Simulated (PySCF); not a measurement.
Metal–ligand bonds in Cd(NH2)1–Y. Isolated molecules, 0 K electronic values unless said otherwise. One relaxed conformer stands for each flexible species; it need not be the lowest. Multiplicities are imposed; where one is given, others were not computed. Strings in code marks are SMILES.

The charge on the central atom (Mulliken) from two functionals at the same geometries (PBE-D3(BJ)/def2-SVP), both in PySCF: PBE-D3(BJ)/def2-TZVP and TPSSh-D3(BJ)/def2-TZVP. 

| species | PBE-D3(BJ)/def2-TZVP (e) | TPSSh-D3(BJ)/def2-TZVP (e) |
|---|---|---|
| Y = F ([Cd(NH2)(F)]) | 0.78 | 0.86 |
| Y = CH3 ([Cd(NH2)(CH3)]) | 0.61 | 0.67 |
| Y = OCH3 ([Cd(NH2)(OCH3)]) | 0.70 | 0.77 |
| Y = SH ([Cd(NH2)(SH)]) | 0.61 | 0.68 |

Over these rows, drawn at random from the members with no instability flagged (it was tested for open shells, ions and some series alone), PBE minus TPSSh-D3(BJ): mean -0.07 e, from -0.07 e to -0.05 e.
